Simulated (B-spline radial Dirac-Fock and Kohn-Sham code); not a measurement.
## Two-hole binding energies of Sg⁺

System: Sg⁺ in the configuration [Rn] 5f14 6d3 7s2 (predicted ground configuration).

Calculated with a B-spline atomic structure program, using Dirac-Fock ΔSCF + Breit + QED. U is the two-hole binding energy less the two single-hole energies, the effective repulsion of the holes after relaxation. Each two-hole energy is an average over J within one jj subconfiguration.

```csv
holes,E(a) (eV),E(b) (eV),E(ab) (eV),U (eV)
1s⁻¹ 2p1/2⁻¹,164752.3,31802.6,?,?
1s⁻¹ 2p3/2⁻¹,164752.3,23933.5,189223.3,537.5
1s⁻¹ 3p1/2⁻¹,164752.3,8268.1,173281.3,260.9
1s⁻¹ 3d3/2⁻¹,164752.3,5651.9,170578.5,174.3
1s⁻¹ 3d5/2⁻¹,164752.3,5310.3,170221.2,158.6
2s⁻¹ 2p3/2⁻¹,32835.0,23933.5,57109.2,340.7
2p1/2⁻¹ 2p3/2⁻¹,31802.6,23933.5,56155.3,419.1
2s⁻¹ 3p3/2⁻¹,32835.0,6376.1,39358.7,147.6
2s⁻¹ 3d3/2⁻¹,32835.0,5651.9,38656.0,169.1
2p3/2⁻¹ 3s⁻¹,23933.5,8744.5,32838.9,160.9
3d3/2⁻²,5651.9,5651.9,11428.0,124.2
3d3/2⁻¹ 3d5/2⁻¹,5651.9,5310.3,11083.9,121.6
4d5/2⁻²,1265.0,1265.0,2571.5,41.6
5p1/2⁻²,520.4,520.4,1067.1,26.4
```

Task: Give the missing two-hole energy and U.

Result: E(ab) = 197426.1 eV and U = 871.1 eV.
